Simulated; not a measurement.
Reactions of `BC(F)F`.

Isolated molecules relaxed with PBE0-D4/def2-TZVP; ΔE leaves out vibrations. CCSD(T)/CBS adds triple-zeta CCSD(T) − MP2 to the extrapolated MP2 energy (def2 sets, frozen cores). This one scheme is used for every species. DFT in def2-TZVPP. One conformer a species, not always the lowest. Close contacts that the SMILES don't draw, and that count in the energies: Cl···B 2.12 Å in `BC(Cl)C(=C)F`.

```
                                                               reaction  B2PLYP (kcal/mol)  r2SCAN-D4 (kcal/mol)  CCSD(T)/CBS(def2) (kcal/mol)
                              `BC(F)F` + `COC(O)S` → `BSC(O)OC` + `FCF`              -31.9                 -33.7                         -32.0
                        `BC(F)F` + `C=C(F)CCl` → `BC(Cl)C(=C)F` + `FCF`               -8.8                 -11.4                          -9.3
`BC(F)F` + `F[C@H]1[SiH2][C@@H]1F` → `B[SiH]1[C@@H](F)[C@@H]1F` + `FCF`               -5.5                  -8.0                          -5.8
                            `BC(F)F` + `FC(F)F` → `FC(F)C(F)(F)F` + BH₃                6.1                   4.5                           4.9
                          `BC(F)F` + `C[SiH2]O` → `C[SiH2]OC(F)F` + BH₃                0.6                  -0.4                           0.7
                                          `BC(F)F` + CH₄ → `BC` + `FCF`               -4.8                  -4.7                          -5.0
                                          `BC(F)F` + H₂O → `BO` + `FCF`              -41.0                 -40.1                         -39.0
```

Largest T1 diagnostic: 0.016, for `B[SiH]1[C@@H](F)[C@@H]1F`.

Wall-clock times of runs on species here (3 to 13 atoms): PBE0-D4/def2-TZVPP single point (17 runs), 0.2 to 12 s each on 2 to 4 threads, plus one NVIDIA H100 GPU for one of the runs; CCSD(T)/def2-TZVPP single point (17 runs), 0.3 s to 7 min each on 2 to 4 threads, plus one NVIDIA H100 GPU for one of the runs. They ran on various AMD EPYC, Arm Neoverse and Intel Xeon processors (where recorded). Some hosts and some GPUs were shared, and the program was a development build.
